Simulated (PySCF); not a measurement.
B(Cl)3(NH3) (BCl₃H₃N), SMILES ClB(Cl)Cl.N (of its parts, which are bonded in the computed structure), neutral, multiplicity 1.

Geometry optimised at PBE0-D3(BJ)/def2-SVP. The structure was generated by enumeration; whether it is a known compound was not checked.

Two levels are set side by side: PBE/def2-TZVP (PySCF) and M06-2X/def2-TZVP (PySCF). Same geometry, gas phase. Differences are taken from unrounded values.

```
quantity                     M06-2X
---------------------------  ------
orbital gap (eV)               9.67
highest occupied level (eV)   -9.41
lowest empty level (eV)        0.26
dipole moment (D)              6.18
mean polarisability (bohr³)    59.5
```

Task: What does PBE give, and how far is it from M06-2X? (The exact figures need the calculation; the answer reports its results.)

Result: 
| quantity | PBE | PBE minus M06-2X |
|---|---|---|
| orbital gap (eV) | 5.51 | -4.16 |
| highest occupied level (eV) | -6.63 | 2.77 |
| lowest empty level (eV) | -1.12 | -1.39 |
| dipole moment (D) | 5.99 | -0.19 |
| mean polarisability (bohr³) | 62.3 | 2.8 |

PBE's occupied levels lie high since its potential decays too fast outside the molecule; exact exchange lowers them and widens the gap. Loosely held outer electrons make PBE densities more polarisable. Differences between two approximate levels are no errors against the true value.

Rough cost on one machine, each run with all the roots and properties that it gave: M06-2X against PBE about 4 times.
